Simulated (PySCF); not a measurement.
Start geometry of (Me2In-mu-TeMe)2, C6H18In2Te2 from a GFN2-xTB structure with every atom displaced at random (by about 0.03 Å) (Å):
```
atom  x, y, z in Å
In1    0.9507   -1.3498   -0.9871
C2     0.6596   -3.4730   -0.6665
C3     2.0040   -0.1808   -2.5635
Te4   -1.7424   -0.2354   -1.1012
C5    -1.2271    1.2824   -2.5142
In6   -0.7182    1.3081    1.1092
C7    -1.9575    0.8193    2.8723
C8    -0.0127    3.2755    0.2810
Te9    1.7701   -0.1630    1.6141
C10    0.5132   -1.7179    2.4896
H11    1.5286   -3.8674   -0.1265
H12    0.6135   -3.9349   -1.6159
H13   -0.2998   -3.6709   -0.1098
H14    1.5159   -0.1699   -3.4859
H15    2.2499    0.8242   -2.2378
H16    3.0167   -0.6503   -2.6172
H17   -0.2236    1.6983   -2.2262
H18   -1.9543    2.1404   -2.4264
H19   -1.2050    0.8675   -3.4787
H20   -2.8811    1.5634    2.8965
H21   -1.4738    0.9336    3.7707
H22   -2.3833   -0.2405    2.7908
H23   -0.8425    3.7889   -0.3122
H24    0.2008    3.8933    1.1286
H25    0.8582    3.1274   -0.3452
H26    0.2623   -1.3930    3.4826
H27    1.0348   -2.7110    2.4993
H28   -0.3870   -1.7875    1.9342
```

What comes out of this run: PBE0-D3(BJ)/def2-SVP geometry optimisation, gas phase, def2 core potentials past Kr (PySCF)?

```
atom  x, y, z in Å
In1    0.8610   -1.3414   -1.0522
C2     0.5725   -3.4797   -0.8626
C3     1.9846   -0.1222   -2.4480
Te4   -1.7987   -0.1277   -0.9954
C5    -1.4195    1.3472   -2.5368
In6   -0.5823    1.3800    1.1920
C7    -1.8561    1.1321    2.9260
C8     0.2791    3.1237    0.2356
Te9    1.6359   -0.4589    1.6110
C10    0.4254   -1.9424    2.6279
H11    1.5319   -3.9745   -0.6505
H12    0.1580   -3.8912   -1.7947
H13   -0.1264   -3.6972   -0.0426
H14    1.5458   -0.1849   -3.4548
H15    1.9854    0.9291   -2.1265
H16    3.0256   -0.4743   -2.4959
H17   -0.4262    1.7872   -2.3968
H18   -2.1919    2.1222   -2.4646
H19   -1.4789    0.8467   -3.5108
H20   -2.7988    1.6807    2.7835
H21   -1.3536    1.5162    3.8265
H22   -2.0910    0.0691    3.0781
H23   -0.5095    3.7419   -0.2183
H24    0.8167    3.7309    0.9788
H25    0.9880    2.8217   -0.5486
H26    0.2729   -1.6121    3.6624
H27    0.9627   -2.8981    2.6094
H28   -0.5426   -2.0471    2.1225
```

The energy falls by 0.785 eV over 18 energy and gradient evaluations, the largest force component goes from 0.0702 to 3.0e-04 Eh/bohr, and the atoms move by 0.295 Å rms after alignment. The bond that changes most is C7–H20 (ends: carbon bonded to In and 3 H; hydrogen on carbon), which shortens by 0.086 Å. Bonds longer at the end by more than 0.005 Å: 12 of 28; shorter: 14. Among the angles that change most is In1–Te9–C10, from 84.7° to 94.2°. Among the dihedrals that turn most is C3–In1–C2–H13, from -151° to -177°. Rotational constants go from 297.0, 271.8, 182.9 to 294.0, 276.1, 183.5 MHz. The orientation of the end geometry is arbitrary; only internal coordinates are fixed.

The run used 278 basis functions and 118 SCF cycles in all. Run on 2 threads, Intel Xeon Platinum 8259CL at 2.50 GHz (x86_64), shared host with 96 logical CPUs at a one-minute load of 61.

Whether it is a minimum is left open (no frequencies). One conformer, not necessarily the lowest.
